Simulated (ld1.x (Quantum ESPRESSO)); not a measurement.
**PBEsol ultrasoft dataset for Ga, scalar-relativistic all-electron reference.**

| Item | Value |
| --- | --- |
| Element | gallium (Ga) |
| Generator | ld1.x (Quantum ESPRESSO) 7.5 |
| Type | ultrasoft |
| Functional | PBEsol |
| Relativity | scalar-relativistic |
| Frozen core | [Ar] 3d10 |
| Valence charge | 3 |
| Reference configuration | 4s1 4p2 |
| Partial waves | 4s (bound): rcut 1.35, rcutus 1.55 bohr; 4s channel at 0.05 Ry: rcut 1.35, rcutus 1.55 bohr; 4p (bound): rcut 2.10, rcutus 2.45 bohr; 4p channel at 2.5 Ry: rcut 2.10, rcutus 2.45 bohr |
| Local potential | all-electron potential smoothed inside 1.50 bohr (lloc = -1) |
| Core correction | a·sin(br)/r model core inside 0.95 bohr |
| Augmentation charge | PSQ, radius 1.35 bohr |

All-electron outer shells of the reference configuration (PBEsol, scalar-relativistic, ld1.x):

| shell | level (eV) | outermost node (bohr) | outermost maximum (bohr) |
| --- | --- | --- | --- |
| 3p | -100.62 | 0.24 | 0.56 |
| 3d | -21.05 | – | 0.53 |
| 4s | -10.06 | 0.81 | 1.87 |
| 4p | -3.35 | 0.87 | 2.47 |

What the tests gave:

| Property | Result |
| --- | --- |
| Cutoffs needed | 18 Ry and 18 Ry (the cutoffs (Ry, on a coarse ladder) from which the occupation-weighted sum of valence levels, in a spherical-Bessel basis at the reference potential, stays within 10 and 1 mRy of its value at 400 Ry) |
| Ghost test | ghost state, extra bound levels that the all-electron valence spectrum of the same l lacks: s at -40.5 eV; a true bound ghost makes a file unfit for plane-wave use (spherical-Bessel basis up to 400 Ry, 20 bohr box) |
| Configuration tests | test run stopped at test 1 of 7 (negative rho) |
| Lowest eigenvalue of the overlap operator | 0.53 (p channel) |
| Density cutoff estimated by the generator | 137 Ry |

Generation and tests took about 0.72 s on one core of a shared server CPU.
